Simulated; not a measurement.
Reactions of C$_{3}$H$_{8}$BN (`C=CB(C)N`).

Computed with an electronic-structure code on PBE0-D4/def2-TZVP structures; ΔE is electronic, products minus reactants. CBS: MP2 limit from def2 TZ/QZ plus the TZ coupled-cluster correction, frozen cores. This one scheme is used for every species. One conformer a species, not always the lowest.

Task: Order these by ΔE at CCSD(T)/CBS, lowest first. (Estimate.)
A. `C=CB(C)N` + NH₃ → `CB(N)N` + ethylene
B. `C=CB(C)N` → `NCC1BC1`
C. `C=CB(C)N` + fluoromethane → `C=CB(N)CF` + CH₄
D. `C=CB(C)N` + SiH₄ → `C=CB(N)[SiH3]` + CH₄

Result: A (-68.0 kJ/mol), C (+7.8 kJ/mol), D (+17.9 kJ/mol), B (+306.7 kJ/mol).

Largest T1 diagnostic: 0.013, for `C=CB(N)[SiH3]`.

Wall-clock times of runs on species here: PBE0-D4/def2-TZVP relaxation (10 runs), 0.85 to 73 s each. They ran on 2 to 4 threads of various AMD EPYC, Arm Neoverse and Intel Xeon processors (where recorded). Some shared hosts; development build.
